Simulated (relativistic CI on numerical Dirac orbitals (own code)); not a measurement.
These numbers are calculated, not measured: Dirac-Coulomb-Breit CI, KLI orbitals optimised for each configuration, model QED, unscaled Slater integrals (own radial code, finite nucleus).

The strongest absorption lines from the ground level of an ion, among the configurations computed and to levels below about 592 eV (vacuum wavelength in nm, gf): 2.8513 (0.18), 2.8817 (5.5), 2.9012 (0.13), 2.9147 (3.2), 3.1263 (0.76), 3.4040 (0.32), 3.4107 (0.43), 3.4650 (0.4).

Task: Which ion is it?
A. Es60+
B. Es62+
C. Es58+
D. Mt70+

Result: A. Es60+ has 39 electrons and the ground level 4s2.4p6.4d3 2D_3/2; the strongest line goes to 4s2.4p6.4d2.4f 2F°_5/2. The pattern of lines fixes the number of electrons, and along that sequence the line energies rise steadily with the charge (about as its square where n changes within one kind of shell, about linearly where n is kept but much faster in heavy ions where fine structure, which grows about as Z⁴, sets the gap, and irregularly where shells cross), which fixes Z. Configurations outside the model, such as inner-shell arrays, can give stronger lines. At this charge energies of transitions that change n are usually good to better than 1 %, and those within a shell (Δn = 0) to a few per cent.

LS names give the leading component of a level, which can be under half, so a name can repeat, a term be missing and a line seem to break the LS rules.

Timing: the calculation behind this took 2.6 s on one thread of Arm Neoverse N1. The host was shared with other jobs, which can slow a run.
